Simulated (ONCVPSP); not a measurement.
**Building the ONCV potential for Cl (LDA (Perdew-Wang 92), scalar-relativistic).**

ONCVPSP 4.0.1 input, shortened (lines: element, Z, core and valence counts, functional; n l f; lmax; l rc ep ncon nbas qcut; lloc lpopt rc5 dvloc0; l nproj debl; icmod fcfact rcfact), LDA (Perdew-Wang 92), scalar-relativistic:

```
  Cl 17.00    3    2  -001012      upf
    1    0    2.00
    2    0    2.00
    2    1    6.00
    3    0    2.00
    3    1    4.75
    2
    0    0.45    0.00    3    6   15.50
    1    1.40    0.00    4    7    6.60
    2    1.45    0.19    4    7    7.80
    4    5    0.30    2.00
    0    2    2.00
    1    2    3.00
    2    1    0.90
    3    3.25    1.60
```

Problem. Is a potential produced?

Solution. No. ONCVPSP 4.0.1 stopped with "oncvpsp: lschvkbb ERROR 1 0 100": the bound-state solver with the separable projectors failed. The 3s radius of 0.45 bohr lies inside the outermost node of the all-electron wave at 0.56 bohr.

Cost: the ONCVPSP run behind this lasted 1.1 s of wall time on one thread (processor not recorded).
